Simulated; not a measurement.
N1.5+, configuration [He] 2s2 2p(up 1, down 0.5) (fractional occupations, a model configuration). All-electron calculation, scalar-relativistic Kohn-Sham, r2SCAN, spin-polarised, spherical densities, finite nucleus; meta-GGA in the generalised Kohn-Sham scheme; Fermi nuclear charge, rms radius 2.5582 fm. Program: a radial shooting solver on a logarithmic mesh with Libxc functionals.

Unscreened Slater integrals over Kohn-Sham orbitals (hartree). They are taken over the spin-up orbitals.

integral,value
"F0(2p,2p)",0.76525
"F2(2p,2p)",0.35394
"F0(2p,2s)",0.75656
"G1(2p,2s)",0.46516
"F0(2p,1s)",1.0773
"G1(2p,1s)",0.12065
"F0(2s,2s)",0.75373
"F0(2s,1s)",1.0611
"G0(2s,1s)",0.081341
"F0(1s,1s)",4.1162

Derived for the open shells (J is the average intra-shell exchange parameter used in DFT+U). 2p: J = F2/5 = 0.07079 hartree.

Time and hardware: the run behind this needed 0.1 s of wall time on one thread (processor not recorded).
